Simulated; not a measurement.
Reactions of H6O2Si2 (`O[SiH](O)[SiH3]`).

Gas-phase electronic energies from the program, PBE0-D4/def2-TZVP geometries. CCSD(T)/CBS adds triple-zeta CCSD(T) − MP2 to the extrapolated MP2 energy (def2 sets, frozen cores). Small cases extrapolate CCSD(T) itself. Functionals use def2-TZVPP. No spin–orbit coupling; open shells (•) take unrestricted orbitals. For Ga outer-core shells are correlated without core-valence functions, so the limit isn't a true one: a few kJ/mol of doubt a bond, and 10 to 20 or more in all where bonds break to atoms. Scalar relativity is left out up to krypton. One conformer a species, not always the lowest.

| reaction | B2PLYP (kJ/mol) | MP2/CBS(def2) (kJ/mol) | r2SCAN-D4 (kJ/mol) | CCSD(T)/CBS(def2) (kJ/mol) |
| --- | --- | --- | --- | --- |
| `O[SiH](O)[SiH3]` + `[SiH3]`• → `O[SiH](O)[SiH2]`• + SiH₄ | -15 | -14 | -15 | -15 |
| `O[SiH](O)[SiH3]` + H• → `O[SiH](O)[SiH2]`• + H₂ | -70 | -58 | -80 | -69 |
| `O[SiH](O)[SiH3]` → `[OH]`• + `O[SiH][SiH3]`• | 535 | 586 | 522 | 553 |
| `O[SiH](O)[SiH3]` → H• + `O[SiH](O)[SiH2]`• | 383 | 382 | 370 | 392 |
| `O[SiH](O)[SiH3]` + `C=[N][GaH][CH3]` → `[CH3][GaH]/[N]=C\[SiH3]` + `O[SiH2]O` | -2 | -7 | 4 | -2 |
| `O[SiH](O)[SiH3]` + `N[SiH3]` → `O[SiH]([SiH3])N[SiH3]` + H₂O | 41 | 28 | 35 | 29 |
| `O[SiH](O)[SiH3]` → `O[Si]O` + SiH₄ | 107 | 126 | 133 | 122 |
| `O[SiH](O)[SiH3]` + `O[SiH](O)S` → `O[SiH](O)S[SiH](O)O` + SiH₄ | -95 | -109 | -100 | -98 |
| `O[SiH](O)[SiH3]` + PH₃ → `O[SiH]([SiH3])P` + H₂O | 90 | 78 | 80 | 79 |
| `O[SiH](O)[SiH3]` + CH₃OH → `CO[SiH](O)O` + SiH₄ | -138 | -140 | -131 | -134 |

Largest T1 diagnostic: 0.016, for `O[SiH][SiH3]`•.

Extrapolated directly: `O[SiH](O)[SiH3]` → `O[Si]O` + SiH₄.

Wall times of runs on species here (2 to 14 atoms): PBE0-D4/def2-TZVPP single point (20 runs), 0.05 to 5.5 s each on 2 to 4 threads, plus one NVIDIA H100 GPU for 3 of the runs; PBE0-D4/def2-TZVP vibrational analysis (15 runs), 0.15 s to 2.6 min each on 2 to 4 threads, plus one NVIDIA H100 GPU for one of the runs. They ran on various AMD EPYC and Arm Neoverse processors (where recorded). Some hosts and some GPUs were shared with other jobs. The program was a development build.
